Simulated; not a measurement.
CH$_{6}$FSi$_{2}$, SMILES `F[SiH2]C[SiH2]` radical. Charge 0, multiplicity 2.

Z-matrix (Å, degrees):
```
Si
C 1 1.855
F 1 1.603 2 109.3
H 1 1.484 2 111.7 3 118.4
H 1 1.484 2 110.8 3 -118.5
Si 2 1.880 1 115.3 3 56.4
H 2 1.099 1 107.4 3 177.0
H 2 1.095 1 109.4 3 -67.3
H 6 1.490 2 111.5 1 174.5
H 6 1.490 2 110.8 1 51.9
```

Question: List the harmonic frequencies (cm⁻¹, unscaled) at PBE0-D4/def2-TZVP. (An estimate is asked.)

Answer: the program gave: 40, 103, 138, 273, 502, 556, 569, 690, 728, 767, 794, 863, 904, 935, 966, 1002, 1070, 1376, 2187, 2213, 2232, 2237, 3030, 3101.

Question: Is this a minimum?

Answer: Yes, all 24 modes are real.

Question: Give the ideal-gas thermochemistry at 298.15 K and 1 bar (rigid rotor, harmonic oscillator; point group C1, symmetry number 1).

Answer: Zero-point energy 163.1 kJ/mol; H(298) − E = 183.4 kJ/mol; entropy 351.2 J/(mol·K), of which translation 165.4, rotation 110.8, vibration 69.2, electronic 5.8; G(298) − E = 78.7 kJ/mol. Modes under 100 cm⁻¹ are hindered rotations or soft bends, so the harmonic entropy is rough.

Question: Rotational constants (cm⁻¹)?

Answer: 0.2935, 0.07598, 0.0664.

Wall-clock times of runs on this molecule (10 atoms): PBE0-D4/def2-TZVP relaxation, 56 s; PBE0-D4/def2-TZVP vibrational analysis, 2 min. They ran on 4 threads of Arm Neoverse V2. The hosts were shared, so the times are rough. The program was a development build.
